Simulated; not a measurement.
Species: Mg3+. Configuration: [He] 2p5 3d2 (not the ground configuration).

Method: Dirac Kohn-Sham, LDA (Slater exchange, Perdew-Wang correlation), spin-unpolarised, spherical densities, finite nucleus; open shells are shared between the two j in proportion to 2j + 1; Fermi nuclear charge, rms radius 3.057 fm; computed with a radial shooting solver on a logarithmic mesh with Libxc functionals.

Energy parts (eV):
part                      energy
total                  -5073.726
kinetic                 5077.019
electron-nucleus      -11560.913
Hartree                 1751.456
exchange-correlation    -341.288

Orbitals (lengths in bohr, moments of r in powers of bohr; r(max) is where P^2 peaks):
| orbital | occ. | eigenvalue (eV) | <1/r> | r(max) | <r> | small-component weight |
|---|---|---|---|---|---|---|
| 1s1/2 | 2 | -1362.778 | 11.61 | 0.08525 | 0.1308 | 1.78e-03 |
| 2p1/2 | 1.66667 | -131.6950 | 2.213 | 0.4401 | 0.5875 | 2.61e-04 |
| 2p3/2 | 3.33333 | -131.3141 | 2.205 | 0.4413 | 0.5890 | 2.60e-04 |
| 3d3/2 | 0.8 | -24.5510 | 0.5764 | 1.739 | 2.098 | 4.02e-05 |
| 3d5/2 | 1.2 | -24.5460 | 0.5762 | 1.740 | 2.098 | 4.02e-05 |

The highest occupied level is 3d5/2 at -24.546 eV. The density falls to 0.001 e/bohr^3 at r = 3.68 bohr. The electron density at the nucleus is 1080 e/bohr^3. Summed over all electrons, <r^2> = 12.52 bohr^2, which gives a Langevin (diamagnetic) susceptibility term of -9.91 x 10^-6 cm^3/mol.

Timing: the run behind this took 0.05 s of wall time on one thread (processor not recorded).
